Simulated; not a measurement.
Task: These are the eigenvalues of the occupied orbitals of an atom or ion with whole-number occupations (hartree). All-electron calculation, scalar-relativistic Kohn-Sham, PBE, spin-unpolarised, spherical densities, point nucleus. Program: a radial shooting solver on a logarithmic mesh with Libxc functionals.

| orbital | eigenvalue |
|---|---|
| 1s | -4776.789 |
| 2s | -1029.650 |
| 2p | -872.6627 |
| 3s | -370.0600 |
| 3p | -326.2127 |
| 3d | -292.1356 |
| 4s | -185.0500 |

Which element is it, and in what charge state? The configuration may be excited.

Result: Z = 95, americium, charge +66: Am66+ in [Ar] 3d10 4s1. The list shows which subshells hold electrons but not how many an open one holds; the 1s level, -4776.8 hartree, gives Z - s = 97.7 by -(Z - s)^2/2, which with screening and relativity narrows Z to a few neighbours, and the depths of the outer levels then fix element, charge and occupations together.

The run behind this needed 0.16 s of wall time on one thread (processor not recorded).
